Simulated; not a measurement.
All-electron atom: Ra3+ in [Hg] 6p5. All-electron calculation, scalar-relativistic Kohn-Sham, r2SCAN, spin-polarised, spherical densities, finite nucleus; open shells are filled with parallel spins first (spin-orbit coupling, left out, can overturn this in heavy ions); meta-GGA in the generalised Kohn-Sham scheme; Fermi nuclear charge, rms radius 5.7211 fm. Program: a radial shooting solver on a logarithmic mesh with Libxc functionals.

Radial electron density D(r) = 4 pi r^2 rho(r):

```
   r/bohr * D(r) (the largest magnitude, 169, reaches the edge; | marks zero)
0.0006572 |  *
0.0008836 |    *
 0.001188 |      *
 0.001597 |          *
 0.002147 |              *
 0.002887 |                    *
 0.003882 |                          *
 0.005219 |                                 *
 0.007016 |                                      *
 0.009433 |                                        *
  0.01268 |                                      *
  0.01705 |                                   *
  0.02293 |                                     *
  0.03082 |                                              *
  0.04144 |                                                      *
  0.05572 |                                                   *
  0.07491 |                                           *
   0.1007 |                                               *
   0.1354 |                                                   *
    0.182 |                                    *
   0.2448 |                               *
   0.3264 |                                    *
   0.4389 |                       *
   0.5901 |            *
   0.7933 |         *
    1.067 |     *
    1.434 |  *
    1.928 | *
    2.592 |*
    3.485 *
    4.686 *
      6.3 *
```

D(r) has 4 maxima, at r = 0.00936, 0.0449, 0.125, 0.314 bohr, and minima at 0.0185, 0.0799, 0.224 bohr, inside which lie 1.85, 10.91, 30.10 electrons.

The calculation behind this took 0.26 s (wall time) on one thread (processor not recorded).
